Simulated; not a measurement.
Results of a calculation; reference values are marked as such.
All-electron atom: Md LXXIX in [Ar] 3d5.

Code: a radial shooting solver on a logarithmic mesh with Libxc functionals. Model: scalar-relativistic Kohn-Sham, PBE, spin-polarised, spherical densities, finite nucleus; open shells are filled with parallel spins first (spin-orbit coupling, left out, can overturn this in heavy ions); Fermi nuclear charge, rms radius 5.89 fm (estimated from 0.836 A^(1/3) + 0.57 fm).

Energy parts (hartree):
part                       energy
total                 -28581.3896
kinetic                36494.4534
electron-nucleus      -67847.9757
Hartree                 3089.0462
exchange-correlation    -316.9134

Orbitals (lengths in bohr, moments of r in powers of bohr; r(90%) holds 90 % of the orbital's charge):
orbital	occ.	eigenvalue (hartree)	<r^2>	<r>	r(90%)	<1/r>
1s up	1	-5609.738	0.0001987	0.01180	0.0221	146.7
1s down	1	-5609.724	0.0001987	0.01180	0.0221	146.8
2s up	1	-1274.276	0.002905	0.04931	0.0774	34.81
2s down	1	-1273.106	0.002901	0.04927	0.0773	34.84
2p up	3	-1066.009	0.002738	0.04723	0.0774	27.39
2p down	3	-1064.948	0.002732	0.04718	0.0773	27.42
3s up	1	-482.1467	0.01750	0.1236	0.181	13.22
3s down	1	-480.5186	0.01755	0.1238	0.181	13.19
3p up	3	-423.7387	0.01903	0.1281	0.191	11.17
3p down	3	-422.2024	0.01910	0.1284	0.191	11.14
3d up	5	-385.3321	0.01547	0.1157	0.177	10.24
3d down	0	-383.4058	0.01554	0.1159	0.177	10.22

The highest occupied level is 3d up at -10485.4 eV. The density falls to 0.001 e/bohr^3 at r = 0.44 bohr. Spin moment in Bohr magnetons: 5. The spin density at the nucleus is -685 e/bohr^3 (1s -90, 2s -1837, 3s 1243). The electron density at the nucleus is 1.484e+07 e/bohr^3 (large components only). Summed over all electrons, <r^2> = 0.2494 bohr^2, which gives a Langevin (diamagnetic) susceptibility term of -0.198 x 10^-6 cm^3/mol. For comparison, the ionisation energy in NIST's Atomic Spectra Database is 10410 eV (theoretical). In exact Kohn-Sham theory the highest level is minus the ionisation energy, but local and semilocal functionals leave it too shallow, through self-interaction and a potential that decays too fast; potentials with the right tail come closer.

Timing: the run behind this took 0.12 s (wall time) on one thread (processor not recorded).
